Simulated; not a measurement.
**Computed against measured: atomisation enthalpy at 298 K**

8 molecules with two or more fluorines; the atomisation enthalpy at 298 K in kJ/mol, computed less measured. Shapes, held fixed at every level: PBE0-D4/def2-TZVP. Flexible molecules stand in one conformer, not always the lowest. Thermal terms are harmonic and unscaled (PBE0-D4/def2-TZVP); the spin-orbit lowering of the free atoms is taken from their spectra. Programs: an electronic-structure code. Measured values: Active Thermochemical Tables, CRC Handbook of Chemistry and Physics, NIST-JANAF tables.

Levels: A = B3LYP-D4/def2-TZVPP; B = r2SCAN0-D4/def2-TZVPP; C = wB97M-V/def2-TZVPP; D = wB97X-V/def2-TZVPP.

| molecule | from tabulated heats | A | B | C | D |
| --- | --- | --- | --- | --- | --- |
| SOF2 (thionyl fluoride) | 1229 | +15 | -37 | +49 | +42 |
| CH2F2 (difluoromethane) | 1763 | -8 | -48 | +1 | 0 |
| CHF3 (trifluoromethane) | 1869 | -17 | -57 | +5 | +4 |
| C2HF3 (trifluoroethylene) | 2378 | +3 | -58 | +21 | +15 |
| C2BrF5 (bromopentafluoroethane) | 3007 | -32 | -81 | +23 | +27 |
| C2H4F2 (1,2-difluoroethane) | 2915 | -8 | -57 | +3 | +1 |
| Si(SiF3)F3 (hexafluorodisilane) | 3760 | -113 | -167 | -65 | -56 |
| C3H4F4O (2,2,3,3-tetrafluoro-1-propanol) | 4651 | -23 | -102 | +28 | +25 |

(1) Which level does best on this set, which worst, and which err to one side?

Answers

(1) 
```
                level                    kind  mean error  mean absolute error  worst case
  B3LYP-D4/def2-TZVPP           global hybrid       -22.9                 27.4  Si(SiF3)F3
r2SCAN0-D4/def2-TZVPP           global hybrid       -75.9                 75.9  Si(SiF3)F3
   wB97M-V/def2-TZVPP  range-separated hybrid        +8.1                 24.4  Si(SiF3)F3
   wB97X-V/def2-TZVPP  range-separated hybrid        +7.2                 21.2  Si(SiF3)F3
```

On this set wB97X-V/def2-TZVPP has the smallest mean absolute error and r2SCAN0-D4/def2-TZVPP the largest. B3LYP-D4/def2-TZVPP is too low in 6 of 8; r2SCAN0-D4/def2-TZVPP is too low in 8 of 8; wB97M-V/def2-TZVPP is too high in 7 of 8; wB97X-V/def2-TZVPP is too high in 6 of 8. The heats of C2BrF5, Si(SiF3)F3, C3H4F4O come from older tables and can be uncertain by 10 kJ/mol or more. Heats of the atoms come from ATcT where it has them. With so many references in doubt the order of the levels isn't settled. The tabulated values of SOF2, C2HF3 are in doubt (older tables, estimates, or at odds with other calculations) and kept here. Over the 6 molecules whose values aren't doubted the mean absolute errors are A 33.5; B 85.3; C 20.8; D 18.8. The smallest two are near a tie. For r2SCAN0-D4/def2-TZVPP the error tends to grow with the atomisation enthalpy. Relativity is left out for Br. The set is small.

Time and hardware: 40 timed runs behind this (inputs of 4 to 12 atoms) needed 0.65 s to 2 min of wall time each (median 3.2 s), on 2 to 4 threads of AMD EPYC 7R13 or Arm Neoverse V2 (where recorded), plus one NVIDIA H100 GPU for 7 of the runs. For example: B3LYP-D4/def2-TZVPP single point (8 runs), 0.65 to 11 s each on 2 to 4 threads, plus one NVIDIA H100 GPU for one of the runs; PBE0-D4/def2-TZVP vibrational analysis (8 runs), 7 s to 2 min each on 2 to 4 threads, plus one NVIDIA H100 GPU for 3 of the runs. Launch command of the longest: `dft run in.yaml --threads 2 --pin off --events-out ev --progress --plain --max-ram 22528MiB --backend cuda --devices 0, --max-vram 18GiB`. The times give a sense of scale, and aren't a controlled comparison. Some hosts and some GPUs were shared, and the program was a development build.
